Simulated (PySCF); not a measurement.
Job file and geometry (Å, from GFN2-xTB) of an NMR shielding run on SMILES C([C@@H](COC)[Si](Cl)(Cl)Cl)Cl, C₄H₈Cl₄OSi, PySCF, GIAO PBE0/pcSseg-1 NMR shielding, non-relativistic, gas phase; density fitting, a coarse starting grid and PySCF grid level 2 are the driver's defaults:

```
$ OMP_NUM_THREADS=1 python probes_run.py task.json out

{"job": {"kind": "nmr", "xc": "PBE0", "basis": "pcSseg-1"}, "charge": 0, "multiplicity": 1}
C      2.272868     1.130045     0.498080
O      1.077695     0.569356     0.017999
C      0.391892    -0.219239     0.965549
C     -0.939740    -0.591378     0.320077
C     -0.773166    -1.755063    -0.644888
Cl    -0.332484    -3.247695     0.231154
Si    -1.601589     0.966719    -0.600940
Cl    -1.355060     2.613634     0.530272
Cl    -0.789316     1.202596    -2.423479
Cl    -3.597840     0.661404    -0.847050
H      2.084399     1.775422     1.364135
H      2.985767     0.348579     0.784680
H      2.686881     1.722292    -0.315108
H      0.977241    -1.110856     1.227978
H      0.218777     0.362025     1.882991
H     -1.641495    -0.892539     1.101911
H      0.026600    -1.557193    -1.356680
H     -1.700188    -1.971793    -1.174996
```

Question: What does the program print?

Answer: 
```
coarse grid: 18512 points
cycle   1  E = -2361.6442294240  dE =  1.270e+00  |g| = 6.392e-01  |ddm| = 3.939e+00
cycle   2  E = -2361.5796034414  dE =  6.463e-02  |g| = 8.773e-01  |ddm| = 1.549e+00
cycle   3  E = -2361.7346917112  dE = -1.551e-01  |g| = 9.220e-02  |ddm| = 9.454e-01
cycle   4  E = -2361.7360564409  dE = -1.365e-03  |g| = 3.940e-02  |ddm| = 1.035e-01
cycle   5  E = -2361.7363428630  dE = -2.864e-04  |g| = 9.091e-03  |ddm| = 3.985e-02
cycle   6  E = -2361.7363617044  dE = -1.884e-05  |g| = 2.506e-03  |ddm| = 1.249e-02
cycle   7  E = -2361.7363630733  dE = -1.369e-06  |g| = 9.763e-04  |ddm| = 3.464e-03
final grid: 157928 points
cycle   8  E = -2361.8020556558  dE = -5.517e-05  |g| = 1.202e-02  |ddm| = 2.796e-02
cycle   9  E = -2361.8020349730  dE =  2.068e-05  |g| = 1.551e-02  |ddm| = 1.914e-02
cycle  10  E = -2361.8020825564  dE = -4.758e-05  |g| = 1.899e-03  |ddm| = 1.186e-02
cycle  11  E = -2361.8020831636  dE = -6.072e-07  |g| = 3.818e-04  |ddm| = 2.014e-03
cycle  12  E = -2361.8020831950  dE = -3.146e-08  |g| = 8.355e-05  |ddm| = 4.367e-04
cycle  13  E = -2361.8020831964  dE = -1.329e-09  |g| = 3.551e-05  |ddm| = 1.191e-04
cycle  14  E = -2361.8020831967  dE = -2.856e-10  |g| = 7.212e-06  |ddm| = 3.654e-05
converged SCF energy = -2361.8020831967

GIAO shielding tensors (ppm)
atom      isotropic    diamagn.    paramagn.     s11        s22        s33       span
  0 C      126.714     242.562    -115.848     94.610     99.858    185.673     91.063
  1 O      303.322     401.192     -97.870    263.814    302.316    343.836     80.022
  2 C      115.173     247.452    -132.279     87.819     96.635    161.064     73.244
  3 C      137.008     255.338    -118.330    119.320    131.235    160.469     41.150
  4 C      138.373     245.974    -107.601    104.590    136.980    173.548     68.957
  5 Cl     853.683    1146.148    -292.465    650.517    821.789   1088.743    438.226
  6 Si     328.122     874.154    -546.031    314.615    332.140    337.612     22.997
  7 Cl     837.660    1148.288    -310.627    722.746    809.724    980.511    257.765
  8 Cl     814.674    1148.348    -333.673    701.273    798.380    944.370    243.096
  9 Cl     812.194    1146.349    -334.155    697.314    774.660    964.608    267.294
 10 H       28.460      28.839      -0.380     23.590     26.723     35.066     11.477
 11 H       28.371      28.379      -0.008     23.724     25.622     35.766     12.041
 12 H       27.858      28.709      -0.851     23.370     25.014     35.190     11.820
 13 H       27.624      31.185      -3.560     22.290     28.353     32.230      9.940
 14 H       28.339      32.542      -4.204     26.132     27.091     31.793      5.661
 15 H       30.110      31.995      -1.886     26.806     29.917     33.606      6.800
 16 H       27.865      29.998      -2.134     21.578     28.867     33.149     11.570
 17 H       27.982      28.724      -0.742     20.184     30.190     33.571     13.387
```

Question: Turn these shieldings into chemical shifts. Chemical shifts δ = σref − σ; TMS for 13C (σref 186.93) and 29Si (σref 349.16) and 1H (σref 31.72); H2O for 17O (σref 336.08); 35Cl (σref 949.78) against HCl, all at this level.

Answer: Averaging equivalent atoms: C 2: 71.8; C 0: 60.2; C 3: 49.9; C 4: 48.6; O 1: 32.8; Cl 7/8/9: 128; Cl 5: 96; Si 6: 21.0; H 13: 4.09; H 16: 3.85; H 17: 3.74; H 10/11/12: 3.49; H 14: 3.38; H 15: 1.61 ppm. Experimental scales use liquid or dissolved standards, which lie at an offset from isolated H2O (liquid H2O: subtract about 36 ppm).

Size and cost of the density-fitted run: 245 basis functions, 2 min wall time on 1 thread of an Arm Neoverse N1, shared host; peak memory 1.2 GiB.
